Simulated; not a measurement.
Consider the substitution at a C–Si bond: `BN[SiH](C)Cl` + `C[NH][ZnH]` → `C[N](C)[ZnH]` + `BN[SiH2]Cl`.

Program: an electronic-structure code. Geometries: PBE0-D4/def2-TZVP. ΔE: electronic, gas phase. CBS: MP2 limit from def2 TZ/QZ plus the TZ coupled-cluster correction, frozen cores. DFT in def2-TZVPP. Scalar relativity is left out up to krypton. Each species was taken in one conformer, which may not be the lowest.

```csv
level,ΔE (kJ/mol)
PBE,78.8
SCS-MP2/def2-QZVPP,80.6
```

Task: What does CCSD(T)/CBS give? (Best estimate.)

Result: Computed: +83.5 kJ/mol. The listed levels differ from it by -4.7, -2.9 kJ/mol.

Largest T1 diagnostic among the species: 0.015.

Wall-clock times of runs on species here: CCSD(T)/def2-TZVPP single point (2 runs), 32 s to 3.6 min each. They ran on 2 to 4 threads of Arm Neoverse V1 (where recorded). Some shared hosts; development build.
